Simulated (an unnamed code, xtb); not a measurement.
Final energies of [B3H4O3]+ (drawn as B1OB[OH+]BO1), multiplicity 1 in kcal/mol relative to the start "every atom displaced at random, sigma 0.10 A", each level at its own relaxed geometry (xtb for GFN2-xTB, else the unnamed code in def2-TZVP; the unnamed code runs restricted). A star marks a level that ends at another structure (bonds, symmetry or shape) than PBE0. A few starts can't show that the lowest structure is among them.

The structure taken as zero, at PBE0/def2-TZVP:

```xyz
10

B     -1.0661     1.2004    -0.2642
O     -1.4803    -0.1108    -0.0835
B     -0.6987    -1.1548     0.1363
O      0.7377    -0.8307     0.1828
B      1.2443     0.5405    -0.0010
O      0.2986     1.4414    -0.2093
H     -1.8385     2.0701    -0.4558
H     -0.9864    -2.2882     0.2973
H      1.3745    -1.5477     0.3406
H      2.4150     0.6796     0.0569
```
Charge +1, spin multiplicity 1.

```tsv
start	ends at PBE0 as	GFN2-xTB	PBE	PBE0
every atom displaced at random, sigma 0.10 A	same bonds (C2v)	0.0	0.0	0.0
positions of B5 and O6 exchanged	OB1BOB[OH+]1 (Cs)	49.4*	31.7	33.3
positions of B1 and O6 exchanged	OB1B[OH+]BO1 (Cs)	58.7*	33.5	35.6
```

* positions of B5 and O6 exchanged, GFN2-xTB: OB1BOB[OH+]1 (Cs); against PBE0: the same bonds in another conformation.
* positions of B1 and O6 exchanged, GFN2-xTB: B=[O+]B(O)BO (Cs).
